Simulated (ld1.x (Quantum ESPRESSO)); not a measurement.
## Ho (Z = 67) PAW: all-electron and pseudo phase curves

holmium (Ho), PAW, made with ld1.x (Quantum ESPRESSO) 7.5 (PBE, scalar-relativistic). Core [Kr] 4d10 4f10, reference 5s2 5p6 5d1 6s0.5 6p0 (charge +1.5). Waves: 5s (bound): rcut 2.15, rcutus 2.35 bohr; 6s (bound): rcut 2.15, rcutus 2.35 bohr; 5p (bound): rcut 2.45, rcutus 2.75 bohr; 6p (bound, empty): rcut 2.45, rcutus 2.75 bohr; 5d (bound): rcut 1.85, rcutus 2.45 bohr; 5d channel at 4.45 Ry: rcut 1.85, rcutus 2.45 bohr. Local part: all-electron potential smoothed inside 2.00 bohr (lloc = -1). Core correction: Bessel-smoothed model core, default radius (core density twice the valence density). Augmentation charge: PSQ, radius 1.95 bohr.

The phase is arctan(r·u′/u) with u = r·R(r), unwrapped; energies in Ry, scanned from -7 to 5 Ry. A pole is an energy at which the radial function vanishes at the test radius. The pseudo phase is shifted by a multiple of π to meet the all-electron one at the reference energy, and phase errors are pseudo minus all-electron; the curves can meet again beyond the range given. Levels narrower than the energy grid can be missing from the lists of poles.

```
channel  radius (bohr)  reference energy (Ry)  poles, all-electron  poles, pseudo  unbroken range about the reference energy with phases within 0.05 rad  phase error 1 Ry above the reference energy (rad)
      s           3.01                  -0.92          -4.73, 1.16    -4.73, 1.18                                                              below 3.7                                             +0.001
      p           3.01                  -0.62          -2.80, 2.45    -2.77, 1.95                                                           -2.4 to -0.1                                             -0.085
      d           3.01                  -0.85          -0.29, 4.74    -0.30, 4.73                                                              below 1.5                                             -0.004
```

The ghost test of this file was not conclusive. Its overlap operator is not positive definite in a basis up to 400 Ry (lowest eigenvalue p -0.47), so the file is unfit for use: the generalised eigenproblem breaks down once the basis is large enough, and its test numbers describe a broken file.

Phases in the s channel:

```json
{"E (Ry)": "-7.00", "all-electron": "1.427", "pseudo": "1.427"}
{"E (Ry)": "-6.48", "all-electron": "1.419", "pseudo": "1.419"}
{"E (Ry)": "-5.96", "all-electron": "1.408", "pseudo": "1.408"}
{"E (Ry)": "-5.44", "all-electron": "1.393", "pseudo": "1.393"}
{"E (Ry)": "-4.92", "all-electron": "1.340", "pseudo": "1.340"}
{"E (Ry)": "-4.40", "all-electron": "-1.743", "pseudo": "-1.743"}
{"E (Ry)": "-3.88", "all-electron": "-1.775", "pseudo": "-1.775"}
{"E (Ry)": "-3.36", "all-electron": "-1.805", "pseudo": "-1.805"}
{"E (Ry)": "-2.84", "all-electron": "-1.846", "pseudo": "-1.845"}
{"E (Ry)": "-2.32", "all-electron": "-1.911", "pseudo": "-1.911"}
{"E (Ry)": "-1.80", "all-electron": "-2.038", "pseudo": "-2.038"}
{"E (Ry)": "-1.28", "all-electron": "-2.390", "pseudo": "-2.390"}
{"E (Ry)": "-0.76", "all-electron": "-3.592", "pseudo": "-3.592"}
{"E (Ry)": "-0.24", "all-electron": "-4.353", "pseudo": "-4.352"}
{"E (Ry)": "0.28", "all-electron": "-4.569", "pseudo": "-4.568"}
{"E (Ry)": "0.80", "all-electron": "-4.667", "pseudo": "-4.666"}
{"E (Ry)": "1.32", "all-electron": "-4.729", "pseudo": "-4.728"}
{"E (Ry)": "1.84", "all-electron": "-4.779", "pseudo": "-4.777"}
{"E (Ry)": "2.36", "all-electron": "-4.829", "pseudo": "-4.824"}
{"E (Ry)": "2.88", "all-electron": "-4.891", "pseudo": "-4.882"}
{"E (Ry)": "3.40", "all-electron": "-4.990", "pseudo": "-4.967"}
{"E (Ry)": "3.92", "all-electron": "-5.210", "pseudo": "-5.134"}
{"E (Ry)": "4.44", "all-electron": "-6.033", "pseudo": "-5.651"}
{"E (Ry)": "4.96", "all-electron": "-7.235", "pseudo": "-6.945"}
```

Run time: the run behind this took 1.1 s on one thread (processor not recorded).
